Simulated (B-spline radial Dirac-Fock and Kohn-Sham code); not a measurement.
## Binding energies of Rn³⁺

System: radon as Rn³⁺, configuration 1s2 2s2 2p6 3s2 3p6 3d10 4s2 4p6 4d10 4f14 5s2 5p6 5d10 6s2 6p3; nuclear rms radius 5.6915 fm (A = 222).

Model: Dirac-Fock energy differences between relaxed states, corrected for Breit and QED terms. Program: a radial B-spline solver. Electron correlation is not included. Energies are counted from the vacuum level. Subshells whose hole state is unreliable or did not converge are left out.

All terms are in eV, carry their sign (relaxation lowers the binding energy) and add up to the binding energy; ⟨r⟩ is the mean radius of the orbital in the initial state.

```
subshell  −ε (Koopmans)  relaxation    Breit  self-energy  vacuum polarisation  binding energy  ⟨r⟩ (bohr)
      1s        99111.6      -97.73  -379.93      -261.10                59.32         98432.1       0.015
      2s        18230.7      -58.13   -45.43       -40.81                 8.84         18095.2       0.062
   2p1/2        17510.5      -63.53   -75.19        -2.31                 0.78         17370.3       0.051
   2p3/2        14756.0      -58.59   -42.15        -3.55                -0.28         14651.4       0.060
      3s         4571.4      -32.14    -8.64        -9.53                 2.04          4523.1       0.162
   3p1/2         4246.6      -33.60   -14.75        -0.75                 0.19          4197.7       0.153
   3p3/2         3616.3      -30.87    -7.63        -0.91                -0.09          3576.8       0.170
   3d3/2         3094.9      -34.30    -6.43         0.66                -0.10          3054.7       0.148
   3d5/2         2964.0      -33.38    -4.16         0.31                -0.09          2926.7       0.153
      4s         1155.9      -13.63    -1.83        -2.44                 0.53          1138.5       0.356
   4p1/2         1011.8      -13.77    -3.25        -0.14                 0.04           994.7       0.356
   4p3/2          851.3      -12.24    -1.41        -0.18                -0.03           837.4       0.390
   4d3/2          618.0      -12.32    -0.93         0.20                -0.03           604.9       0.391
   4d5/2          587.8      -11.87    -0.41         0.12                -0.03           575.7       0.402
   4f5/2          281.8      -12.24     0.15         0.16                -0.02           269.9       0.403
   4f7/2          274.6      -12.01     0.37         0.13                -0.02           263.1       0.409
      5s          260.3       -4.10    -0.32        -0.52                 0.11           255.4       0.776
   5p3/2          172.2       -3.28    -0.18        -0.01                -0.01           168.7       0.897
   5d3/2          90.76       -2.61    -0.04         0.05                -0.01           88.16       1.047
   5d5/2          86.07       -2.44     0.04         0.04                -0.01           83.71       1.081
      6s          56.54       -0.54    -0.04        -0.09                 0.02           55.89       1.807
      6p          39.42       -0.34    -0.04         0.00                 0.00           39.04       2.234
```

For the deepest level, K (1s), the Breit terms make up -0.386 % of the binding energy, QED -0.205 % and orbital relaxation -0.099 %.

Going to the tabulated ground configuration of the next ion removes an electron from P2,3 (6p), computed at 39.04 eV. NIST lists 36.9 ± 1.7 eV as the ionisation energy of this species (theoretical), -2.14 eV from the computed value. Where a p, d or f shell is open in either ion the computed value averages over both j values and all terms, while the table refers to the lowest levels; that difference holds spin-orbit splitting (largest in heavy or highly charged ions), term energies where several electrons share open shells, and correlation, and it can reach 10 % or more.
